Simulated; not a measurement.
Born–Oppenheimer molecular dynamics of CH₇AlF₂Si (12 atoms, charge 0, multiplicity 1). It starts from a rough guess of a transition structure, not a stationary point.

Computed with UKS PBE-D4/6-31G.

```json
{
 "ensemble": "NVE (velocity Verlet)",
 "time step": "0.5 fs",
 "steps asked": "150",
 "starting velocities drawn for": "300 K",
 "seed": "381828"
}
```

First frame:

```xyz
12
Properties=species:S:1:pos:R:3
Al -0.954 -0.735 -0.719
Si 1.113 -1.105 0.987
F -0.817 -1.287 -2.273
F -2.470 -0.555 -0.086
H 0.216 0.319 0.145
C -0.350 1.458 -0.414
H 2.361 -0.589 0.383
H 0.945 -0.299 2.216
H 1.466 -2.444 1.473
H -1.045 1.895 0.296
H -0.891 1.168 -1.337
H 0.425 2.172 -0.670
```

(1) What does the run give?

(2) What happens to the structure?

(3) How do temperature and energy run in time?

Answers

(1) All steps were run.

| Property | Result |
| --- | --- |
| steps done | 150 |
| time covered | 75 fs |
| mean temperature over the second half | 1249 K |
| spread of the potential energy over the second half | 19.9 meV per atom |
| mean potential energy of the second half above the start | -102.6 meV per atom |

The conserved energy stayed within 1.2 meV per atom of its start (net change -0.77 meV per atom), so the integration is sound. The system heated up, since it started high on the potential surface and ran downhill. A run of 0.075 ps of so small a system gives no equilibrium averages. The orbitals stay closed-shell, which can raise the energy where a bond breaks towards radicals; this wasn't checked here. Limits of this set-up: no polarisation functions.

(2) The step under study would form Al1–C6, Si2–H5 and break Al1–Si2, H5–C6. These pairs go: Al1–C6 2.30 → 4.20 Å, Si2–H5 1.88 → 5.92 Å, Al1–Si2 2.71 → 2.45 Å, H5–C6 1.39 → 1.04 Å. In the last frame they stand as before the step (other bonds may differ from the relaxed reactants and products). Also parted: Al1–H5 1.80 → 5.13 Å. It ends as AlF2H3Si + CH4. Pairs count as bonded within 1.25 times the sum of covalent radii (0.12 Å more for H–H). This is one draw of velocities; another would differ in detail.

(3) 
```tsv
time (fs)	T (K)	potential energy less start (eV)	conserved less start (meV/atom)
0.0	300	0.000	0.00
3.5	886	-0.761	-0.36
7.0	753	-0.582	0.32
10.5	1031	-0.946	-0.10
14.0	1063	-0.988	-0.09
17.5	1337	-1.349	-0.73
21.0	1520	-1.586	-0.71
24.5	1022	-0.934	-0.07
28.0	1450	-1.496	-0.75
31.5	1467	-1.518	-0.80
35.0	1456	-1.497	-0.31
38.5	1377	-1.395	-0.18
42.0	1180	-1.135	0.25
45.5	1335	-1.344	-0.44
49.0	916	-0.796	0.05
52.5	1387	-1.413	-0.65
56.0	1517	-1.579	-0.44
59.5	1170	-1.125	-0.08
63.0	1366	-1.387	-0.73
66.5	1155	-1.109	-0.29
70.0	1105	-1.045	-0.35
73.5	1115	-1.057	-0.26
```

The run took 12 min on 1 thread of Arm Neoverse V2 (shared host), peak memory 0.15 GiB.
